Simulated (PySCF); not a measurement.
Estimate the missing entries of this data sheet.

SnH2Me(nBu), C5H14Sn.
SMILES: `CCC[CH2][SnH2][CH3]`

```tsv
property	level	value
point group	PBE0-D3(BJ)/def2-SVP	C1
rotational constants A, B, C	PBE0-D3(BJ)/def2-SVP	5.542, 0.683, 0.643 GHz
dipole moment	wB97X-D/def2-SVPD	?
HOMO energy	wB97X-D/def2-SVPD	-9.35 eV
LUMO energy	wB97X-D/def2-SVPD	?
lowest singlet excitation	TDDFT wB97X-D/def2-SVPD	7.22 eV (172 nm, f = 0.036)
strongest line among the 10 lowest singlet transitions	TDDFT wB97X-D/def2-SVPD	S4 at 7.91 eV (157 nm, f = 0.330)
lowest triplet excitation (Tamm–Dancoff)	TDA wB97X-D/def2-SVPD	?
static isotropic polarisability	wB97X-D/def2-SVPD	105.6 au
13C chemical shifts (computed TMS as zero) by class	GIAO KT2/pcSseg-1 (def2-TZVP on Sn)	?
1H chemical shifts (computed TMS as zero) by class	GIAO KT2/pcSseg-1 (def2-TZVP on Sn)	?
```

Gas-phase values; electronic properties from PySCF, density fitting. Isolated species at its PBE0-D3(BJ)/def2-SVP geometry (one conformer only). Atoms past krypton carry effective core potentials; spin–orbit coupling is left out. Atoms bound to Sn lack the heavy atom's spin–orbit term in their shielding, so their NMR values are less reliable. NMR classes are plain means over equivalent atoms (diastereotopic ones count apart unless rotation or inversion swaps them), as if these changed places fast; in this geometry the members of some classes differ.

Problem. The 1H chemical shifts (computed TMS as zero) by class?

Solution. 4.62 (2 H), 1.58 (2 H), 1.43 (2 H), 0.96 (3 H), 0.93 (2 H), 0.22 (3 H) ppm.

Problem. Give the 13C chemical shifts (computed TMS as zero) by class.

Solution. 33.2 (1 C), 30.4 (1 C), 13.7 (1 C), 13.4 (1 C), -9.4 (1 C) ppm.

Problem. The LUMO energy?

Solution. 1.80 eV.

Problem. What is the lowest triplet excitation (Tamm–Dancoff)?

Solution. 6.78 eV.

Problem. Give the dipole moment.

Solution. 0.82 D.

The dipole matches unit charges of opposite sign 0.17 Å apart (1 e·Å = 4.8032 D). The vertical singlet–triplet gap S1 − T1 is 0.44 eV (TDDFT singlet less Tamm–Dancoff triplet). No computed singlet falls in the visible range (750 to 380 nm, 1.65 to 3.26 eV); S1 lies 3.96 eV above its blue end. The 10 singlets span 7.22 to 8.36 eV, and their oscillator strengths add up to 1.18. The rotational constants make it an asymmetric top with κ = (2B − A − C)/(A − C) = -0.98, nearer the prolate limit (−1). The principal polarisabilities are 91.8, 98.6 and 126.5 au; their mean is the isotropic value.

Wall-clock times with 20 atoms in the input: KT2/pcSseg-1 Sn:def2-TZVP NMR shielding, 2 min; TDDFT wB97X-D/def2-SVPD, 3.2 min; PBE0-D3(BJ)/def2-SVP geometry optimisation, 3.7 min. They ran on one thread of AMD EPYC. Each time covers all that its run computed. The hosts were shared with other jobs.
